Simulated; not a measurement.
Fractional charge and spin in the 6d shell of roentgenium: the spin-up occupation runs from 4 to 5 and the spin-down occupation from 4 to 5; the fullest corner is Rg, [Rn] 5f14 7s(up 0.5, down 0.5) 6d(up 5, down 5). All-electron calculation, scalar-relativistic Kohn-Sham, LDA (Slater exchange, Perdew-Wang correlation), spin-polarised, spherical densities, finite nucleus; Fermi nuclear charge, rms radius of each element as measured or else 0.836 A^(1/3) + 0.57 fm. Program: a radial shooting solver on a logarithmic mesh with Libxc functionals. Energy (eV) minus the two flat planes that join the four corners (they meet along the diagonal where the two added fractions sum to one electron); zero is where a piecewise linear energy would lie.

\begin{tabular}{lrrr}
down \ up & 4 & 4.5 & 5 \\ \hline
4 & 0.000 & -1.350 & 0.000 \\
4.5 & -1.350 & 0.122 & -1.197 \\
5 & 0.000 & -1.197 & 0.000 \\
\end{tabular}

Corners above the fullest one (they belong to Rg+ and the next ion): (up 5, down 4) 11.286 eV, (up 4, down 5) 11.286 eV, (up 4, down 4) 33.268 eV. With half an added electron in each spin the energy lies 0.122 eV from the planes, and with half an added electron in spin up alone -1.350 eV. The planes are only a guide here: the flat-plane condition holds for ground states with one frontier orbital, while this shell is degenerate and averaged over m.

Run times: 6 timed runs behind this took 0.31 to 0.36 s of wall time each (median 0.33 s), on one thread (processor not recorded).
